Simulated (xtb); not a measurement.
xtb input (GFN2-xTB):

```bash
xtb mol.xyz --gfn 2 --ohess tight --chrg -1 --uhf 0
```
mol.xyz:
```
5

S      0.01282842    -0.02623046     0.00936647
O      0.85748630     0.84856751     0.87375793
O      0.83282855    -0.86285604    -0.82909078
O     -0.86714651     0.84904453    -0.82117559
H     -0.80394754    -0.81239602     0.77805008
```

Output:

```
           -------------------------------------------------
          |                Calculation Setup                |
           -------------------------------------------------

           -------------------------------------------------
          |                 G F N 2 - x T B                 |
           -------------------------------------------------

        Reference                      10.1021/acs.jctc.8b01176
      * Hamiltonian:
        H0-scaling (s, p, d)           1.850000    2.230000    2.230000
        zeta-weighting                 0.500000
      * Dispersion:
        s8                             2.700000
        a1                             0.520000
        a2                             5.000000
        s9                             5.000000
      * Repulsion:
        kExp                           1.500000    1.000000
        rExp                           1.000000
      * Coulomb:
        alpha                          2.000000
        third order                    shell-resolved
        anisotropic                    true
        a3                             3.000000
        a5                             4.000000
        cn-shift                       1.200000
        cn-exp                         4.000000
        max-rad                        5.000000

          ...................................................
          :                      SETUP                      :
          :.................................................:
          :  # basis functions                  23          :
          :  # atomic orbitals                  22          :
          :  # shells                           10          :
          :  # electrons                        26          :
          :  max. iterations                   250          :
          :  Hamiltonian                  GFN2-xTB          :
          :  restarted?                      false          :
          :  GBSA solvation                  false          :
          :  PC potential                    false          :
          :  electronic temp.          300.0000000     K    :
          :  accuracy                    1.0000000          :
          :  -> integral cutoff          0.2500000E+02      :
          :  -> integral neglect         0.1000000E-07      :
          :  -> SCF convergence          0.1000000E-05 Eh   :
          :  -> wf. convergence          0.1000000E-03 e    :
          :  Broyden damping             0.4000000          :
          :  net charge                         -1          :
          :  unpaired electrons                  0          :
          ...................................................

 iter      E             dE          RMSdq      gap      omega  full diag
   1    -16.2024275 -0.162024E+02  0.969E+00    9.40       0.0  T
   2    -16.2197216 -0.172942E-01  0.554E+00    8.60       1.0  T
   3    -16.2226261 -0.290450E-02  0.173E+00    8.35       1.0  T
   4    -16.2235561 -0.929947E-03  0.441E-01    8.52       1.0  T
   5    -16.2236290 -0.729361E-04  0.212E-01    8.52       1.0  T
   6    -16.2236588 -0.297575E-04  0.459E-02    8.54       1.0  T
[...]

           -------------------------------------------------
          |                Geometry Summary                 |
           -------------------------------------------------

      molecular mass/u    :       81.0709429
   center of mass at/Å    :        0.1619790       0.1551752      -0.1519912
  moments of inertia/u·Å² :        0.5308478E+02   0.5310725E+02   0.9674433E+02
rotational constants/cm⁻¹ :        0.3175606E+00   0.3174262E+00   0.1742493E+00

 * 4 selected distances

     #   Z          #   Z                                           value/Å
     1  16 S        2   8 O                                       1.4565879
     1  16 S        3   8 O                                       1.4565564
     1  16 S        4   8 O                                       1.4565957 (max)
     1  16 S        5   1 H                                       1.4472602 (min)

 * 2 distinct bonds (by element types)

   Z      Z             #   av. dist./Å        max./Å        min./Å
   1 H   16 S           1     1.4472602     1.4472602     1.4472602
   8 O   16 S           3     1.4565800     1.4565957     1.4565564

           -------------------------------------------------
          |               Frequency Printout                |
           -------------------------------------------------
 projected vibrational frequencies (cm⁻¹)
eigval :       -0.00    -0.00    -0.00     0.00     0.00     0.00
eigval :      467.71   467.87   545.79   977.51  1030.84  1031.22
eigval :     1182.01  1182.07  1850.20
 reduced masses (amu)
   1: 15.86   2: 19.16   3: 18.65   4: 19.32   5: 20.63   6: 19.97   7: 17.90   8: 17.90
   9: 23.75  10: 17.37  11:  2.81  12:  2.81  13: 22.65  14: 22.65  15:  1.79
 IR intensities (km·mol⁻¹)
   1:  2.70   2:  4.33   3: 11.23   4:  5.96   5: 11.68   6:  3.36   7: 51.14   8: 51.15
   9:235.52  10:135.92  11: 25.59  12: 25.53  13:686.75  14:686.76  15:******
 Raman intensities (Ä⁴*amu⁻¹)
   1:  0.00   2:  0.00   3:  0.00   4:  0.00   5:  0.00   6:  0.00   7:  0.00   8:  0.00
   9:  0.00  10:  0.00  11:  0.00  12:  0.00  13:  0.00  14:  0.00  15:  0.00
 output can be read by thermo (or use thermo option).
 writing <g98.out> molden fake output.
Refinement of some symmetry elements was terminated before convergence was reached.
Some symmetry elements may remain unidentified.
Molecule has the following symmetry elements: (C3) 3*(sigma)
It seems to be the C3v point group
Note: The following floating-point exceptions are signalling: IEEE_DENORMAL
normal termination of xtb
 recommended (thermochemical) frequency scaling factor: 1.0
           -------------------------------------------------
          |             Thermodynamic Functions             |
           -------------------------------------------------

c3v symmetry found (for desy threshold:  0.10E+00) used in thermo

          ...................................................
          :                      SETUP                      :
          :.................................................:
          :  # frequencies                           9      :
          :  # imaginary freq.                       0      :
          :  linear?                             false      :
          :  only rotor calc.                    false      :
          :  symmetry                              c3v      :
          :  rotational number                       3      :
          :  scaling factor                  1.0000000      :
          :  rotor cutoff                   50.0000000 cm⁻¹ :
          :  imag. cutoff                  -20.0000000 cm⁻¹ :
          :.................................................:

    mode    ω/cm⁻¹     T·S(HO)/kcal·mol⁻¹    T·S(FR)/kcal·mol⁻¹   T·S(vib)
   ------------------------------------------------------------------------
   ------------------------------------------------------------------------

   temp. (K)  partition function   enthalpy   heat capacity  entropy
                                   cal/mol     cal/K/mol   cal/K/mol   J/K/mol
 298.15  VIB   1.38                  522.795      5.338      2.400
         ROT  0.133E+05              888.752      2.981     21.851
         INT  0.184E+05             1411.548      8.319     24.251
         TR   0.706E+27             1481.254      4.968     39.075
         TOT                        2892.8017    13.2872    63.3253   264.9532

       T/K    H(0)-H(T)+PV         H(T)/Eh          T*S/Eh         G(T)/Eh
   ------------------------------------------------------------------------
    298.15    0.460997E-02    0.245103E-01    0.300879E-01   -0.557761E-02
   ------------------------------------------------------------------------

         :::::::::::::::::::::::::::::::::::::::::::::::::::::
         ::                  THERMODYNAMIC                  ::
         :::::::::::::::::::::::::::::::::::::::::::::::::::::
         :: total free energy         -16.185893366377 Eh   ::
         ::.................................................::
         :: total energy              -16.180315752757 Eh   ::
         :: zero point energy           0.019900322093 Eh   ::
         :: G(RRHO) w/o ZPVE           -0.025477935712 Eh   ::
         :: G(RRHO) contrib.           -0.005577613620 Eh   ::
         :::::::::::::::::::::::::::::::::::::::::::::::::::::

optimized geometry written to: xtbopt.xyz

           -------------------------------------------------
          | TOTAL ENERGY              -16.180315752757 Eh   |
          | TOTAL ENTHALPY            -16.155805457764 Eh   |
          | TOTAL FREE ENERGY         -16.185893366377 Eh   |
          | GRADIENT NORM               0.000279369803 Eh/α |
          | HOMO-LUMO GAP               8.620179757607 eV   |
           -------------------------------------------------

------------------------------------------------------------------------
------------------------------------------------------------------------
 total:
 SCF:
 ANC optimizer:
 analytical hessian:
```

It need not be the lowest isomer of its formula.
